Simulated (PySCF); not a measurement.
C5H5Ga, charge +1, doublet, at a GFN2-xTB geometry (such geometries of metal compounds can be far from the true shape) (a state made from the parent by changing its charge; the spin is typed, not shown lowest). Base run: TPSS/6-31G* in PySCF.

The PySCF input:
```python
from pyscf import gto, scf, dft

mol = gto.M(
    atom='''
Ga    0.93675158    0.07776836   -1.05798023
C    -0.32698131   -1.11250404    1.29534839
C    -1.31663158   -0.99485596    0.34478686
C    -1.61951662    0.43170574    0.18146937
C    -0.80506532    1.13922926    1.03756253
C    -0.02456105    0.19728901    1.76884988
H     0.05460304   -2.02582097    1.71664318
H    -1.87125964   -1.79368254   -0.11821754
H    -2.42617829    0.81993511   -0.41743310
H    -0.84184930    2.19639010    1.23327053
H     0.60192030    0.42717498    2.61502190
''',
    basis='6-31g*',
    charge=1,
    spin=1,
    verbose=4,
)

mf = dft.UKS(mol)
mf.xc = 'tpss'
mf.kernel()
mf.analyze()
```

Variants of this job, named by their change:

| change | ΔE vs base (mEh) | fitting functions |
|---|---|---|
| base | 0.000 | - |
| auxbasis = def2-svp-ri | -9779.7 | 437 |
| auxbasis = default (with mf = mf.density_fit()) | -0.304 | 636 |
| auxbasis = cc-pvtz-ri | -9833.9 | 721 |
| auxbasis = even-tempered beta=1.6 | -0.185 | 1420 |
| auxbasis = cc-pvdz-jkfit | -0.304 | 636 |
| auxbasis = def2-universal-jfit | -0.326 | 358 |
| auxbasis = def2-tzvp-ri | -9767.4 | 614 |
| auxbasis = even-tempered beta=3.0 | -42.424 | 641 |
| auxbasis = autoaux | -0.531 | 920 |

A fitting set is made for a task (jfit for Coulomb, jkfit for Coulomb and exchange, ri for correlation) and for a family of orbital bases.

Open shells are given as the SCF converged; they aren't shown to be the lowest states, and a large step between rows can be another state.
